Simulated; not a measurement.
C2H10SiSn can be A, `C[CH]([SiH3])[SnH3]`, or B, `C[SiH](C)[SnH3]`.

Program: an electronic-structure code. Geometries: PBE0-D4/def2-TZVP. ΔE: electronic, gas phase. CCSD(T)/CBS is the MP2 limit (def2-TZVPP, def2-QZVPP) plus CCSD(T) − MP2 in def2-TZVPP, frozen cores. DFT in def2-TZVPP. B3LYP here is the variant with VWN-RPA as its local correlation; programs differ in this. def2 core potentials past Kr. For Sn outer-core shells are correlated without core-valence functions, which leaves a few kJ/mol of doubt a bond.

A:

```xyz
14

C     0.8534   -1.3486   -0.3175
C     0.3050   -0.1227    0.4173
Si   -1.4702   -0.3474    0.9562
Sn    0.5298    1.6566   -0.7868
H     0.7966   -2.2465    0.3068
H     1.9001   -1.2213   -0.6084
H     0.2863   -1.5572   -1.2295
H     0.8992    0.0755    1.3168
H    -1.6181   -1.5522    1.8224
H    -2.3448   -0.5293   -0.2358
H    -1.9463    0.8432    1.7125
H     0.1020    3.0548    0.0962
H    -0.4591    1.5308   -2.1755
H     2.1662    1.7642   -1.2748
```

B:

```xyz
14

C     1.1496    0.9412   -1.2030
Si    0.5495   -0.2525    0.1143
C    -0.2137   -1.7811   -0.6609
Sn   -1.1555    0.9062    1.6443
H     1.6175    1.8207   -0.7556
H     1.8867    0.4574   -1.8499
H     0.3207    1.2807   -1.8288
H     1.7056   -0.6623    0.9646
H    -1.0803   -1.5179   -1.2722
H    -0.5416   -2.4896    0.1029
H     0.5128   -2.2872   -1.3029
H    -1.7365   -0.1387    2.8686
H    -2.5200    1.4425    0.7576
H    -0.4949    2.2806    2.4210
```

Q: Which isomer does CCSD(T)/CBS put lower? Give the gap. (Best estimate.)

A: Computed: B, by 92.2 kJ/mol.

Q: Give E(B) − E(A) in kJ/mol with r2SCAN-D4, B3LYP, PBE0-D4, MP2/def2-TZVPP, ωB97M-V, B2PLYP, CCSD/def2-TZVPP. (Best estimate.)

A: the program gave: r2SCAN-D4 -104.8, B3LYP -103.4, PBE0-D4 -104.6, MP2/def2-TZVPP -87.5, ωB97M-V -97.0, B2PLYP -97.2, CCSD/def2-TZVPP -90.3. None reverses the order clearly.

Largest T1 diagnostic: 0.012.

The D4 term adds +4.4 kJ/mol with B3LYP and +2.1 kJ/mol with PBE0; it sums over pairs of atoms, weighted by their polarisabilities, and B3LYP, whose exchange is more repulsive, gets the larger term. In def2-TZVPP, CCSD(T) changes the Hartree–Fock value by +5.9 kJ/mol (the triples alone add +1.5 kJ/mol) and MP2 changes it by +7.1 kJ/mol.

Wall times of runs on species here (14 atoms): PBE0-D4/def2-TZVPP single point (2 runs), 1.4 to 3 s each; r2SCAN-D4/def2-TZVPP single point (2 runs), 2 to 3.3 s each; wB97M-V/def2-TZVPP single point (2 runs), 2.8 to 3.4 s each; MP2/def2-QZVPP single point (2 runs), 3.3 to 3.7 s each; CCSD(T)/def2-TZVPP single point (2 runs), 3.4 to 4.2 s each; PBE0-D4/def2-TZVP relaxation (2 runs), 8 to 27 s each. They ran on one NVIDIA H100 GPU, with 2 threads of AMD EPYC 7R13. The hosts and some GPUs were shared, and the program was a development build.
